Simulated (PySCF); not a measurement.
Mean harmonic wavenumber (cm⁻¹) of eight halogen compounds: PBE-D3(BJ) beside PBE0-D3(BJ), computed with PySCF for isolated molecules in the bases named; differences from unrounded values. The eight are the first of their class met in an unordered collection, after screening for sound electronic states; none was chosen by its value. Each level has its own optimised geometry.

```tsv
molecule	basis	PBE0-D3(BJ)	PBE-D3(BJ)	difference
1-chlorobutane (C4H9Cl), SMILES ClCCCC	def2-SVP	1512	?	?
2-fluoro-2-methylpropane (C4H9F), SMILES CC(C)(F)C	def2-SVP	1507	1458	-49
C4H5Cl, SMILES ClC1=CCC1	def2-SVP	1429	?	?
C6H3Cl, SMILES C#C/C=C(/Cl)C#C	def2-SVP	1136	1091	-45
C4H6F2, SMILES C/C=C/C(F)F	def2-SVP	1378	1327	-51
3,3-difluoropent-1-en-4-yne (C5H4F2), SMILES C(F)(F)(C=C)C#C	def2-SVP	1210	?	?
SeBr2, SMILES Br[Se]Br	def2-SVP	235	219	-16
C4H5F, SMILES C1=C[C@@H](C1)F	def2-SVP	1457	1403	-54
```

Question: Fill in the missing entries. (The exact figures need the calculation; the answer reports its results.)

Answer: 
- 1-chlorobutane (C4H9Cl), SMILES ClCCCC, PBE-D3(BJ): 1463
- 1-chlorobutane (C4H9Cl), SMILES ClCCCC, difference: -49
- 3,3-difluoropent-1-en-4-yne (C5H4F2), SMILES C(F)(F)(C=C)C#C, PBE-D3(BJ): 1162
- 3,3-difluoropent-1-en-4-yne (C5H4F2), SMILES C(F)(F)(C=C)C#C, difference: -48
- C4H5Cl, SMILES ClC1=CCC1, PBE-D3(BJ): 1379
- C4H5Cl, SMILES ClC1=CCC1, difference: -50

PBE-D3(BJ) lies below PBE0-D3(BJ) in 8 and above it in 0 of the eight; the mean signed difference is -45 and the largest -54 cm⁻¹.
